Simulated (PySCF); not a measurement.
The aim was a calculation of Cl$_{3}$In, singlet, geometry from GFN2-xTB (such geometries of metal compounds can be far from the true shape) (core potentials on In) with PySCF with B3LYP/def2-SVP.

Input for PySCF:
```python
from pyscf import gto, scf, dft

mol = gto.M(
    atom='''
In
Cl 1 2.296288
Cl 1 2.296288 2 120.000000
Cl 1 2.296288 2 2.094395 3 180.000000
''',
    basis='def2-svp',
    ecp={'In': 'def2-svp'},
    charge=0,
    spin=0,
    verbose=3,
)

mf = dft.RKS(mol)
mf.xc = 'b3lyp'
mf.kernel()
```

The log (banner, timings and long lists left out):

```
converged SCF energy = -479.025747223708
```

Why isn't this the intended calculation, and what should change?

The angle in row 4 of the Z-matrix is in radians. The run ends without an error, but with the wrong result: -479.02575 Eh against -1570.54784 Eh for the correct input (1091.52 Eh). Signs: nuclear repulsion 2145.37 Eh in place of 362.17 Eh. Mend: give it in degrees.
```diff
 Cl 1 2.296288 2 120.000000
-Cl 1 2.296288 2 2.094395 3 180.000000
+Cl 1 2.296288 2 120.000000 3 180.000000
 ''',
```
